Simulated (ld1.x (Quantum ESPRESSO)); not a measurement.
## N (Z = 7) TM: all-electron and pseudo phase curves

ld1.x (Quantum ESPRESSO) 7.5 input, shortened:

```
&input
   title='N', zed=7., rel=1, dft='PBE', iswitch=3,
   config='[He] 2s2 2p3 3d-2'
 /
 &inputp
   pseudotype=2, tm=.true., lloc=2,
   nlcc=.true., new_core_ps=.true.
 /
3
2S  1  0   2.00   0.00  1.00  1.00  0.0
2P  2  1   3.00   0.00  1.40  1.40  0.0
3D  3  2  -2.00  -0.10  1.25  1.25  0.0
 &test
   configts(1)='2s2 2p3'
 /
```

The phase is arctan(r·u′/u) with u = r·R(r), unwrapped; energies in Ry, scanned from -3 to 5 Ry. A pole is an energy at which the radial function vanishes at the test radius. The pseudo phase is shifted by a multiple of π to meet the all-electron one at the reference energy, and phase errors are pseudo minus all-electron; the curves can meet again beyond the range given. Levels narrower than the energy grid can be missing from the lists of poles.

| channel | radius (bohr) | reference energy (Ry) | poles, all-electron | poles, pseudo | unbroken range about the reference energy with phases within 0.05 rad | phase error 1 Ry above the reference energy (rad) |
| --- | --- | --- | --- | --- | --- | --- |
| s | 1.55 | -1.37 | 0.93 | 0.91 | the whole range | -0.001 |
| p | 1.55 | -0.52 | 1.38 | 1.40 | the whole range | +0.001 |
| d | 1.55 | -0.10 | none | none | the whole range | +0.000 |

Phases in the p channel:

```json
{"E (Ry)": "-3.00", "all-electron": "1.107", "pseudo": "1.107"}
{"E (Ry)": "-2.76", "all-electron": "1.073", "pseudo": "1.074"}
{"E (Ry)": "-2.52", "all-electron": "1.032", "pseudo": "1.033"}
{"E (Ry)": "-2.28", "all-electron": "0.981", "pseudo": "0.982"}
{"E (Ry)": "-2.04", "all-electron": "0.914", "pseudo": "0.915"}
{"E (Ry)": "-1.80", "all-electron": "0.824", "pseudo": "0.826"}
{"E (Ry)": "-1.56", "all-electron": "0.699", "pseudo": "0.700"}
{"E (Ry)": "-1.32", "all-electron": "0.517", "pseudo": "0.518"}
{"E (Ry)": "-1.08", "all-electron": "0.253", "pseudo": "0.254"}
{"E (Ry)": "-0.84", "all-electron": "-0.103", "pseudo": "-0.102"}
{"E (Ry)": "-0.60", "all-electron": "-0.491", "pseudo": "-0.491"}
{"E (Ry)": "-0.36", "all-electron": "-0.817", "pseudo": "-0.817"}
{"E (Ry)": "-0.12", "all-electron": "-1.049", "pseudo": "-1.049"}
{"E (Ry)": "0.12", "all-electron": "-1.209", "pseudo": "-1.208"}
{"E (Ry)": "0.36", "all-electron": "-1.321", "pseudo": "-1.320"}
{"E (Ry)": "0.60", "all-electron": "-1.404", "pseudo": "-1.403"}
{"E (Ry)": "0.84", "all-electron": "-1.468", "pseudo": "-1.466"}
{"E (Ry)": "1.08", "all-electron": "-1.519", "pseudo": "-1.516"}
{"E (Ry)": "1.32", "all-electron": "-1.561", "pseudo": "-1.558"}
{"E (Ry)": "1.56", "all-electron": "-1.597", "pseudo": "-1.594"}
{"E (Ry)": "1.80", "all-electron": "-1.628", "pseudo": "-1.625"}
{"E (Ry)": "2.04", "all-electron": "-1.657", "pseudo": "-1.653"}
{"E (Ry)": "2.28", "all-electron": "-1.683", "pseudo": "-1.678"}
{"E (Ry)": "2.52", "all-electron": "-1.708", "pseudo": "-1.703"}
{"E (Ry)": "2.76", "all-electron": "-1.733", "pseudo": "-1.726"}
{"E (Ry)": "3.00", "all-electron": "-1.756", "pseudo": "-1.749"}
{"E (Ry)": "3.24", "all-electron": "-1.781", "pseudo": "-1.771"}
{"E (Ry)": "3.48", "all-electron": "-1.805", "pseudo": "-1.794"}
{"E (Ry)": "3.72", "all-electron": "-1.831", "pseudo": "-1.818"}
{"E (Ry)": "3.96", "all-electron": "-1.859", "pseudo": "-1.843"}
{"E (Ry)": "4.20", "all-electron": "-1.889", "pseudo": "-1.870"}
{"E (Ry)": "4.44", "all-electron": "-1.922", "pseudo": "-1.899"}
{"E (Ry)": "4.68", "all-electron": "-1.959", "pseudo": "-1.931"}
{"E (Ry)": "4.92", "all-electron": "-2.001", "pseudo": "-1.967"}
```

Timing: the calculation behind this took 0.57 s (wall time) on one thread (processor not recorded).
